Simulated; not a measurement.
The gradient vanishes at this geometry of C2H6Al2, reached from a start meant as C2H6Al2.

```xyz
10

C      1.0614    -1.1795    -0.5357
C      1.5707     0.2721    -0.5160
Al    -0.2750     0.0958     0.1101
Al    -2.5116     0.8661     1.0035
H      0.9389    -1.6354    -1.5150
H      1.5307    -1.8658     0.1648
H      1.7679     0.7282    -1.4828
H      2.3598     0.4977     0.1969
H     -3.6718     1.2858     0.0089
H     -2.7712     0.9348     2.5654
```
Charge 0, spin multiplicity 1.

Task: Is this stationary point a minimum or a saddle point for B3LYP (VWN5)/def2-TZVP, restricted? Give the evidence from the Hessian.

Result: Minimum. Vibrational wavenumbers (cm⁻¹): 70, 99, 149, 299, 373, 405, 524, 551, 572, 626, 776, 812, 872, 938, 977, 1205, 1417, 1430, 1903, 1917, 3077, 3083, 3136, 3159. Another start of this set ends 13.5 kcal/mol lower at this level (the intended structure, SMILES C=[C]([AlH2])[AlH2]; C2v).
